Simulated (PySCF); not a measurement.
The aim was a calculation of CH₆SeSi, singlet, at a GFN2-xTB geometry with CASSCF(10,8)/6-31G (PySCF).

PySCF was given this input:
```python
from pyscf import gto, scf, mcscf
import numpy

mol = gto.Mole()
mol.atom = '''
    Si   -0.966863    0.736661    0.349138
    C    -2.267131   -0.642804    0.373701
    Se    1.054549   -0.157923   -0.285683
    H    -1.228497    1.746522   -0.670433
    H    -0.792974    1.329222    1.674949
    H    -2.025222   -1.401960    1.113221
    H    -3.246160   -0.243037    0.616497
    H    -2.336314   -1.133144   -0.593753
    H     0.913377   -1.384668    0.442587
'''
mol.basis = '6-31g'
mol.charge = 0
mol.spin = 0
mol.verbose = 4
mol.build()

mf = scf.RHF(mol)
mf.kernel()
mc = mcscf.CASSCF(mf, 8, 10)
mc.fix_spin_(ss=0.0)
mc.max_cycle_macro = 1
mc.kernel()
occ = numpy.linalg.eigvalsh(mc.fcisolver.make_rdm1(mc.ci, mc.ncas, mc.nelecas))[::-1]
ss = mc.fcisolver.spin_square(mc.ci, mc.ncas, mc.nelecas)[0]
print('natural occupations', occ.round(4), ' <S^2>', round(ss, 4))
```

It wrote (shortened):

```
CAS (5e+5e, 8o), ncore = 25, nvir = 28
max_cycle_macro = 1
max_cycle_micro = 4
conv_tol = 1e-07
conv_tol_grad = None
orbital rotation max_stepsize = 0.02
orbital rotation threshold for CI restart = 0.01
augmented hessian ah_max_cycle = 30
augmented hessian ah_conv_tol = 1e-12
augmented hessian ah_linear dependence = 1e-14
augmented hessian ah_level shift = 1e-08
augmented hessian ah_start_tol = 2.5
augmented hessian ah_start_cycle = 3
augmented hessian ah_grad_trust_region = 3
kf_trust_region = 3
kf_interval = 4
ci_response_space = 4
ci_grad_trust_region = 3
with_dep4 0
natorb = False
canonicalization = True
sorting_mo_energy = False
ao2mo_level = 2
internal_rotation = False
******** <class 'pyscf.fci.addons.SpinPenaltyFCISolver'> ********
max. cycles = 50
conv_tol = 1e-08
davidson only = True
linear dependence = 1e-12
level shift = 0.001
max iter space = 12
nroots = 1
pspace_size = 400
spin = None
CASCI E = -2729.71953746926  S^2 = 0.0000000
Set conv_tol_grad to 0.000316228
macro iter   1 ( 21 JK    4 micro), CASSCF E = -2729.74017967660  dE = -2.06422073e-02  S^2 = 0.0000000
               |grad[o]|=0.0169  |grad[c]|=0.0433  |ddm|=0.0477  |maxRot[o]|= 0.28
1-step CASSCF not converged,   1 macro ( 21 JK   4 micro) steps
CASSCF canonicalization
Density matrix diagonal elements [1.97836567 1.99368984 1.99058369 1.97737231 1.99738735 0.02109695
 0.01884209 0.02266212]
CASSCF energy = -2729.74017967660
CASCI E = -2729.74017967660  E(CI) = -16.2733182918428  S^2 = 0.0000000
natural occupations [1.9995 1.9976 1.9948 1.9777 1.9683 0.0324 0.0221 0.0075]  <S^2> 0.0
```

Question: Why isn't this the intended calculation, and what should change?

Answer: max_cycle_macro is too small. The run doesn't converge: `1-step CASSCF not converged,   1 macro ( 21 JK   4 micro) steps`. Mend: leave the default.
```diff
 mc.fix_spin_(ss=0.0)
-mc.max_cycle_macro = 1
 mc.kernel()
```
The mended run converges to -2729.75426 Eh.
